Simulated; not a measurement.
Results of a calculation; reference values are marked as such.
Og, 118 electrons, occupied as [Rn] 5f14 6d10 7s1 7p6 7d1 (a chosen configuration; the ground configuration is not known). Level of theory: non-relativistic Kohn-Sham, AM05, spin-polarised, spherical densities, point nucleus; open shells are filled with parallel spins first (spin-orbit coupling, left out, can overturn this in heavy ions); relativity is left out, which matters for an element this heavy (a radial shooting solver on a logarithmic mesh with Libxc functionals).

Unscreened Slater integrals over Kohn-Sham orbitals (hartree). They are taken over the spin-up orbitals.

integral       value
F0(7d,7d)    0.17065
F2(7d,7d)   0.083413
F4(7d,7d)   0.053276
F0(7d,7p)    0.21679
F2(7d,7p)   0.089035
G1(7d,7p)   0.089450
G3(7d,7p)   0.055405
F0(7d,7s)    0.22208
G2(7d,7s)   0.049873
F0(7d,6d)    0.23235
F2(7d,6d)   0.038161
F4(7d,6d)   0.014387
G0(7d,6d)  0.0053964
G2(7d,6d)  0.0072871
G4(7d,6d)  0.0062638
F0(7p,7p)    0.33577
F2(7p,7p)    0.18498
F0(7p,7s)    0.35897
G1(7p,7s)    0.24299
F0(7p,6d)    0.41114
F2(7p,6d)    0.13283
G1(7p,6d)   0.036577
G3(7p,6d)   0.035024
F0(7s,7s)    0.38944
F0(7s,6d)    0.46538
G2(7s,6d)   0.060936
F0(6d,6d)    0.71169
F2(6d,6d)    0.38679
F4(6d,6d)    0.26494

Derived for the open shells (J is the average intra-shell exchange parameter used in DFT+U). 7d: Racah B = F2/49 - 5 F4/441 = 0.001098 hartree, C = 35 F4/441 = 0.004228 hartree, C/B = 3.85, F4/F2 = 0.639, J = (F2 + F4)/14 = 0.009763 hartree.

Time and hardware: the run behind this needed 0.3 s on one thread (processor not recorded).
